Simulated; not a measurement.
Program: an electronic-structure code. Geometries: PBE0-D4/def2-TZVP. ΔE: electronic, gas phase. CCSD(T)/CBS is the MP2 limit (def2-TZVPP, def2-QZVPP) plus CCSD(T) − MP2 in def2-TZVPP, frozen cores. This one scheme is used for every species. DFT in def2-TZVPP. Each species was taken in one conformer, which may not be the lowest.

`[SiH3]C[SiH](Cl)Cl` + NH₃ → `N[SiH](Cl)Cl` + `C[SiH3]`  (ligand exchange at the Si–C bond)

```csv
level,ΔE (kJ/mol)
PBE0-D4,-46.7
LC-ωPBE,-54.2
```

Task: What does CCSD(T)/CBS give? (Best estimate.)

Result: the program gave: -48.1 kJ/mol. The listed levels differ from it by 1.4, -6.1 kJ/mol.

Largest T1 diagnostic among the species: 0.010.

The D4 term adds +8.7 kJ/mol with B3LYP and +5.2 kJ/mol with PBE0; it sums over pairs of atoms, weighted by their polarisabilities, and B3LYP, whose exchange is more repulsive, gets the larger term. Leaving LDA and LC-ωPBE aside and taking each functional with its dispersion term where it has one, the values, not all of them listed here, spread over 12.3 kJ/mol, from B2PLYP to revPBE-D4. In def2-TZVPP, CCSD(T) changes the Hartree–Fock value by +19.0 kJ/mol (the triples alone add +2.8 kJ/mol) and MP2 changes it by +19.3 kJ/mol.

B3LYP here is the variant with VWN-RPA as its local correlation; programs differ in this.

CCSD(T)/CBS has its own doubt, a few kJ/mol and more with outer-core shells, so smaller differences from it don't rank the levels.

Wall times of runs on species here (4 to 11 atoms): LC-wPBE/def2-TZVPP single point (2 runs), 0.75 s each on 2 to 4 threads; PBE0-D4/def2-TZVPP single point (4 runs), 0.46 to 6 s each on 2 to 4 threads; CCSD(T)/def2-QZVPP single point, 10 s on 2 threads; PBE0-D4/def2-TZVP vibrational analysis (4 runs), 7.5 s to 4 min each on 2 to 4 threads. They ran on various AMD EPYC and Arm Neoverse processors. The hosts were shared, and the program was a development build.
